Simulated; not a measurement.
Program: an electronic-structure code. Geometries: PBE0-D4/def2-TZVP. ΔE: electronic, gas phase. CCSD(T)/CBS is the MP2 limit (def2-TZVPP, def2-QZVPP) plus CCSD(T) − MP2 in def2-TZVPP, frozen cores. This one scheme is used for every species. Functionals use def2-TZVPP. B3LYP here is the variant with VWN-RPA as its local correlation; programs differ in this. One conformer a species, not always the lowest.

Consider the formal exchange of groups at the Si–C bond: `NC#C[SiH2][SiH3]` + `CCl` → `[SiH3][SiH2]CCl` + `C#CN`.

`NC#C[SiH2][SiH3]`:

Cartesian coordinates in Å:
```
N 1.228 -2.873 0.797
C 0.900 -1.734 0.189
C 0.645 -0.675 -0.346
Si 0.211 0.918 -1.075
Si -1.295 1.990 0.360
H 1.611 -3.601 0.213
H 0.587 -3.212 1.497
H -0.418 0.737 -2.413
H 1.420 1.768 -1.259
H -0.674 2.205 1.695
H -2.519 1.163 0.535
H -1.696 3.313 -0.194
```

`CCl`:

Cartesian coordinates in Å:
```
C 0.045 0.139 0.001
Cl -0.502 -1.548 -0.011
H 0.981 0.197 0.552
H -0.715 0.748 0.485
H 0.191 0.464 -1.026
```

`[SiH3][SiH2]CCl`:

Z-matrix (Å, degrees):
```
Si
Si 1 2.344
H 1 1.487 2 110.4
H 1 1.488 2 110.3 3 120.2
H 1 1.489 2 110.3 3 -120.2
C 2 1.889 1 109.7 3 179.7
H 2 1.486 1 110.2 3 -60.5
H 2 1.486 1 110.2 3 59.9
Cl 6 1.786 2 110.5 1 -180.0
H 6 1.091 2 111.6 1 -60.6
H 6 1.091 2 111.6 1 60.6
```

`C#CN`:

Cartesian coordinates in Å:
```
C -0.290 1.220 -0.719
C -0.026 0.179 -0.180
N 0.290 -1.009 0.363
H -0.525 2.143 -1.191
H 1.046 -0.985 1.030
H -0.495 -1.548 0.696
```

Question: Is it downhill or uphill in electronic energy at CCSD(T)/CBS, and by how much? (An estimate is asked.)

Answer: the program gave: Uphill: ΔE = +0.58 eV.

Question: What do these levels give: ωB97X-V, B2PLYP, PBE, r2SCAN, B3LYP, HF/def2-TZVPP, MP2/def2-TZVPP, CCSD(T)/def2-TZVPP, MP2/def2-QZVPP, SCS-MP2/def2-QZVPP, HF/CBS(def2), CCSD/CBS(def2)? (Estimate.)

Answer: the program gave: ωB97X-V 0.59, B2PLYP 0.64, PBE 0.62, r2SCAN 0.65, B3LYP 0.65, HF/def2-TZVPP 0.68, MP2/def2-TZVPP 0.63, CCSD(T)/def2-TZVPP 0.59, MP2/def2-QZVPP 0.62, SCS-MP2/def2-QZVPP 0.62, HF/CBS(def2) 0.68, CCSD/CBS(def2) 0.58 eV.

Largest T1 diagnostic among the species: 0.013.

In def2-TZVPP, CCSD(T) changes the Hartree–Fock value by −0.08 eV (the triples alone add +0.00 eV) and MP2 changes it by −0.05 eV.

Wall times of runs on species here (5 to 12 atoms): PBE0-D4/def2-TZVPP single point (4 runs), 0.6 to 3.3 s each on 2 to 4 threads; wB97X-V/def2-TZVPP single point (4 runs), 1.6 to 8.5 s each on 2 to 4 threads; PBE0-D4/def2-TZVP relaxation (4 runs), 4.1 to 99 s each on 2 to 4 threads; MP2/def2-QZVPP single point (2 runs), 18 to 23 s each on 4 threads; CCSD(T)/def2-TZVPP single point (4 runs), 3 s to 2.6 min each on 2 to 4 threads; CCSD(T)/def2-QZVPP single point (2 runs), 28 s to 2.9 min each on 2 threads. They ran on Arm Neoverse V1 or Arm Neoverse V2 (where recorded). Some hosts were shared, so the times are rough. The program was a development build.
